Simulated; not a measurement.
Problem. Valence configurations of Bk3+ (all share [Rn]). All-electron calculation, Dirac Kohn-Sham, BLYP, spin-unpolarised, spherical densities, finite nucleus; open shells fill j = l - 1/2 first; Fermi nuclear charge, rms radius 5.82 fm (estimated from 0.836 A^(1/3) + 0.57 fm). Program: a radial shooting solver on a logarithmic mesh with Libxc functionals. Order these by energy: 5f5 6d2 7p1; 5f5 7p3; 5f7 7p1; 5f7 7s1; 5f6 6d1 7p1; 5f6 6d2; 5f5 6d1 7s2; 5f7.5 6d0.5; 5f6 7s2; 5f8.

Solution. From the lowest, in eV above it: 5f8 0.000; 5f7.5 6d0.5 3.596; 5f7 7s1 8.717; 5f7 7p1 14.074; 5f6 6d2 18.389; 5f6 7s2 22.038; 5f6 6d1 7p1 25.503; 5f5 6d1 7s2 38.801; 5f5 6d2 7p1 41.678; 5f5 7p3 63.827. NIST lists [Rn] 5f8 as the ground configuration; this level of theory agrees among the configurations tried. The energies are those of spherical spin-averaged densities, not of single terms.

Cost: 10 timed runs behind this took 0.17 to 0.19 s of wall time each (median 0.17 s), on one thread (processor not recorded).
